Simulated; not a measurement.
`B[O][GaH2]` + `C=CCN[SiH3]` → `BN([SiH3])CC=C` + `[OH][GaH2]`  (ligand exchange at a B–O bond)

Calculated with an electronic-structure code (gas phase, PBE0-D4/def2-TZVP geometries, no zero-point term in ΔE). CCSD(T)/CBS is the MP2 limit (def2-TZVPP, def2-QZVPP) plus CCSD(T) − MP2 in def2-TZVPP, frozen cores. Functionals use def2-TZVPP. For Ga outer-core shells are correlated without core-valence functions, which leaves a few kJ/mol of doubt a bond. Scalar relativity is left out up to krypton. Each species was taken in one conformer, which may not be the lowest.

(1) Is it downhill or uphill in electronic energy at CCSD(T)/CBS, and by how much? (Estimate.)

(2) What do these levels give: LDA (SPW92), r2SCAN0-D4, B2PLYP, BLYP, BHLYP, SCS-MP2/def2-TZVPP? (Best estimate.)

Largest T1 diagnostic among the species: 0.016.

## Answers

(1) The calculation gave: Downhill: ΔE = -15.2 kJ/mol.

(2) The program gave: LDA (SPW92) -18.9, r2SCAN0-D4 -7.7, B2PLYP -4.8, BLYP 0.6, BHLYP 5.1, SCS-MP2/def2-TZVPP -10.2 kJ/mol.

Leaving LDA and LC-ωPBE aside and taking each functional with its dispersion term where it has one, the values, not all of them listed here, spread over 15.8 kJ/mol, from revPBE-D4 to BHLYP-D4. LDA lies −9.1 kJ/mol from PBE without D4. At CCSD(T), def2-SVP lies +9.6 kJ/mol from the extrapolated value and def2-TZVPP +2.4 kJ/mol.

Wall times of runs on species here (5 to 16 atoms): revPBE-D4/def2-TZVPP single point (4 runs), 1 to 2.9 s each; CCSD(T)/def2-TZVPP single point (4 runs), 14 s to 6.2 min each. They ran on 2 to 4 threads of AMD EPYC 9R45 or Arm Neoverse N1 (where recorded). Some hosts were shared with other jobs. The program was a development build.
